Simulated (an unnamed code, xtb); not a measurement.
Isomers of C3H7F2Ga in order of energy

4 gas-phase structures of C3H7F2Ga, found in a search over its isomers (lower ones may exist). Each was relaxed with GFN2-xTB:

A. `CC[CH2][Ga]([F])[F]`, a singlet
B. `C[C@H](CF)[GaH][F]`, a singlet
C. `[CH3][Ga]([F])[CH2]CF`, a singlet
D. `C[CH](C)[Ga]([F])[F]`, a singlet

Estimate their order in r2SCAN-D4/def2-SVP energy at these geometries, lowest first.

Calculated order at r2SCAN-D4/def2-SVP: A (0.0), D (3.7), C (30.2), B (37.3) kcal/mol.

Energies above the lowest of each column, in kcal/mol; the last columns are at PBE0-D3(BJ)/pcseg-1 geometries and were run for some of them only (a dash: not run or not comparable):

```tsv
structure	GFN2-xTB	HF/STO-3G	r2SCAN-D4/def2-SVP	PBE0-D3(BJ)/pcseg-1	CCSD(T)/def2-SVP + ΔMP2/def2-TZVPP
A	0.0	0.0	0.0	0.0	0.0
D	1.7	7.2	3.7	2.0	2.4
C	45.2	4.5	30.2	27.2	28.5
B	41.4	7.1	37.3	–	–
```

Every level run on A puts it lowest or level with the lowest. Some further structures that were screened fall inside this span and aren't listed. Flexible structures stand in one conformer each, not always the lowest. Frequencies (PBE0-D3(BJ)/pcseg-1) were run for A, C, D alone. ΔMP2 is the change of the MP2 energy from the smaller to the larger basis.

Over these structures GFN2-xTB departs from r2SCAN-D4/def2-SVP by 5.3 kcal/mol on average once a common shift is removed. The r2SCAN-D4/def2-SVP energy: about 8 s on a shared host. (unnamed code, xtb 6.7.1.)

Hardware for the timed runs behind this: 2 threads of Intel Xeon at 2.5 GHz (Skylake/Cascade Lake). The machines were shared with other jobs. The unnamed code was a development build.
